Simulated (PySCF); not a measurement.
**Ra⁺ (radium, charge +1) across methods**

[Rn] 6d1, 2D determinant (an excited configuration). All numbers are calculated (PySCF 2.14, the spin-free X2C one-electron Hamiltonian (Gaussian nucleus), in aug-cc-pVTZ-X2C).

| method | E (hartree) | mean ε 6p α (eV) | mean ε 6p β (eV) | mean ε 6d α (eV) | Σ⟨r²⟩ (bohr²) | ⟨S²⟩ |
| --- | --- | --- | --- | --- | --- | --- |
| r2SCAN | -24978.25 | -21.898 | -21.645 | -6.166 | 74.42 | 0.752 |
| PBE | -24978.57 | -21.478 | -21.211 | -6.107 | 74.69 | 0.751 |
| PBE0 | -24978.15 | -23.016 | -22.678 | -6.715 | 74.44 | 0.751 |
| LDA | -24963.93 | -21.679 | -21.440 | -6.062 | 74.59 | 0.750 |
| UHF | -24971.50566 | -26.642 | -26.101 | -7.983 | 75.80 | 0.754 |

Spin-orbit coupling, absent here, splits the open shell strongly.
